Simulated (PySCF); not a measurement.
# Unknowns

- GFN2-xTB structure
- σ from GIAO-PBE0/pcSseg-1
- code: PySCF 2.14.0 with density-fitted response routines
- gas phase, non-relativistic Hamiltonian, averaged over atoms made equivalent by symmetry, fast rotation or ring inversion, single conformer

Chemical shifts δ = σref − σ; TMS for 1H (σ = 31.72 ppm) and 13C (σ = 186.93 ppm), all at this level. Splittings of carbon signals by F and P are missing where no couplings were computed. Where no couplings were computed, multiplicities follow the n + 1 count of equivalent neighbours, and m marks all less simple cases (inequivalent or close neighbours, rings, F or P nearby). Shifts are as computed. Against solution values, carbons near 30 ppm lie about +3 ppm off and those near 130 ppm about +5 ppm. Of 1211 compounds with measured shifts, 218 miss one by over three times the rms of a fit or turn the order of signals round; such compounds aren't used in these exercises.

Q: C6H14O. 1H NMR (400 MHz, computed): δ 3.57 (sept, 1H), 3.44 (t, 2H), 1.70 (m, 2H), 1.18 (d, 6H), 0.94 (t, 3H). 13C{1H} NMR (computed): δ 76.8 (CH), 76.0 (CH2), 28.3 (CH2), 24.0 (CH3), 11.7 (CH3). What is it?

A: SMILES C(OCCC)(C)C. The formula gives 0 degrees of unsaturation. 5 carbon signals for 6 carbons: some carbons are equivalent by symmetry or fast rotation. Carbon types of the structure: 1 × CH, 2 × CH2, 3 × CH3, which accounts for all hydrogens. δC 76.8: sp3 CH bonded to O; deshielded by the electronegative neighbour. δC 76.0: sp3 CH2 bonded to O; pulled downfield by the heteroatom. δC 24.0, 11.7: methyl carbon; saturated and bonded to C and H only. δH 3.44: hydrogen on an sp3 CH2 bonded to O; its carbon carries O, hence the downfield position.

The shifts were computed for this structure.

Q: C5H10O4Si. 1H NMR (300 MHz, computed): δ 5.17 (sept, 1H), 4.95 (s, 3H), 1.39 (d, 6H). 13C{1H} NMR (computed): δ 163.2 (C), 163.1 (C), 72.7 (CH), 23.2 (CH3). Identify the compound.

A: SMILES CC(C)OC(=O)C(=O)O[SiH3]. The formula gives 2 degrees of unsaturation (no ring in the answer). 4 carbon signals for 5 carbons: some carbons are equivalent by symmetry or fast rotation. Carbon types of the structure: 2 × C, 1 × CH, 2 × CH3, leaving 3 H on heteroatoms. δC 163.2: carbonyl carbon. δC 163.1: ester carbonyl carbon; it is a carbonyl in resonance with an O or N lone pair, the region of acids, esters and amides. δC 72.7: sp3 CH bonded to O; deshielded by the electronegative neighbour. δH 5.17: hydrogen on an sp3 CH bonded to O; its carbon carries O, an electronegative neighbour.

The shifts were computed for this structure.

Q: C6H8P2. 1H NMR (300 MHz, computed): δ 10.70 (m, 1H), 9.24 (m, 1H), 2.91 (m, 3H), 2.68 (s, 3H). 13C{1H} NMR (computed): δ 194.2 (CH), 175.8 (C), 164.5 (CH), 147.3 (C), 29.4 (CH3), 28.7 (CH3). Identify the compound.

A: SMILES Cc1cpcpc1C. 6 carbon signals for 6 carbons: no two carbons are equivalent. Carbon types of the structure: 2 × C, 2 × CH, 2 × CH3, which accounts for all hydrogens. δC 194.2, 164.5: aromatic CH. δC 175.8, 147.3: substituted aromatic carbon. δC 29.4, 28.7: methyl carbon on an aromatic ring; aliphatic region, no heteroatom directly attached. δH 10.70, 9.24: hydrogen on an aromatic CH; aromatic region.

The shifts were computed for this structure.

Cost: 3 timed runs behind this (PBE0/pcSseg-1 NMR shielding; inputs of 16 to 21 atoms) needed 36 s to 1.8 min of wall time each, on one thread of Arm Neoverse V2 or Intel Xeon Platinum 8581C (where recorded). Some hosts were shared with other jobs.
